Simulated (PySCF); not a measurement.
# How methods differ on the excitation energy of Po⁺

Po⁺ [Xe] 4f14 5d10 6s2 6p3 (4S) → Po⁺ [Xe] 4f14 5d10 6s1 6p4 (4P), as a difference of total energies. Calculation: PySCF 2.14, in ANO-RCC-VTZP; scalar relativity by spin-free X2C-1e. Correlated levels: valence and next inner shell: [Kr] 4d10 4f14 frozen. The calculations carry no spin-orbit coupling.

```tsv
method	excitation energy (cm⁻¹)
UHF	92548
MP2 (valence and next inner shell)	96139
SCS-MP2 (valence and next inner shell)	95007
CCSD (valence and next inner shell)	92113
CCSD(T) (valence and next inner shell)	90023
```

Spin-orbit coupling is strong in these open shells (close to jj coupling). The scalar numbers leave it out and a first-order estimate fails, so it can dominate the gap to the real levels.

The coupled-cluster amplitudes are large for the upper state (T1 above 0.03 or a double amplitude above 0.15), so a single reference is strained.
